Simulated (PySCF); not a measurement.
Start geometry of (OMe)2Zr(OSiH2)2O (C2H10O5Si2Zr) from GFN1-xTB (Å):
```
atom  x, y, z in Å
Zr1    0.052    0.000   -0.016
O2    -1.441   -1.004    0.589
C3    -2.756   -1.435    0.940
O4    -0.650    1.727   -0.574
C5    -1.792    2.610   -0.817
O6     0.763   -0.763   -1.600
Si7    2.348   -1.251   -1.583
O8     3.030   -0.823   -0.120
Si9    2.726   -0.122    1.450
O10    1.207    0.402    1.479
H11   -2.785   -2.535    0.940
H12   -3.454   -1.007    0.320
H13   -3.018   -1.092    1.971
H14   -1.781    3.474   -0.047
H15   -1.732    3.019   -1.801
H16   -2.774    2.190   -0.655
H17    2.401   -2.655   -1.700
H18    3.032   -0.496   -2.574
H19    3.653    0.945    1.508
H20    2.835   -1.168    2.391
```

Task: What comes out of this run: PBE0-D3(BJ)/def2-SVP geometry optimisation, gas phase, def2 core potentials past Kr (PySCF)?

Result: 
```
atom  x, y, z in Å
Zr1   -0.379    0.109    0.027
O2    -1.742   -0.992    0.818
C3    -2.714   -1.809    1.367
O4    -1.068    1.738   -0.727
C5    -1.612    2.881   -1.285
O6     0.686   -0.893   -1.290
Si7    2.283   -1.325   -1.406
O8     3.079   -0.759   -0.060
Si9    2.704    0.081    1.326
O10    1.091    0.464    1.287
H11   -2.430   -2.873    1.285
H12   -3.682   -1.677    0.853
H13   -2.864   -1.581    2.437
H14   -1.256    3.785   -0.761
H15   -1.330    2.974   -2.349
H16   -2.715    2.867   -1.228
H17    2.407   -2.808   -1.446
H18    2.892   -0.706   -2.615
H19    3.522    1.324    1.365
H20    2.992   -0.787    2.501
```

The energy falls by 32.1 kcal/mol over 27 energy and gradient evaluations, the largest force component goes from 0.0625 to 3.5e-04 Eh/bohr, and the atoms move by 0.468 Å rms after alignment. The bond that changes most is O8–Si9 (ends: oxygen bonded to 2 Si; silicon bonded to 2 O and 2 H), which shortens by 0.082 Å. Bonds longer at the end by more than 0.005 Å: 11 of 20; shorter: 7. Among the angles that change most is Zr1–O4–C5, from 149.8° to 177.6°. Rotational constants go from 1007, 505.8, 496.3 to 909.8, 489.3, 445.7 MHz. The orientation of the end geometry is arbitrary; only internal coordinates are fixed.

The run used 215 basis functions and 177 SCF cycles in all. The run took 18 min on one thread, Intel Xeon Platinum 8259CL at 2.50 GHz (x86_64), shared host with 96 logical CPUs at a one-minute load of 18, and the process peaked at 1.2 GiB of memory.

Stationary, but not proved a minimum.
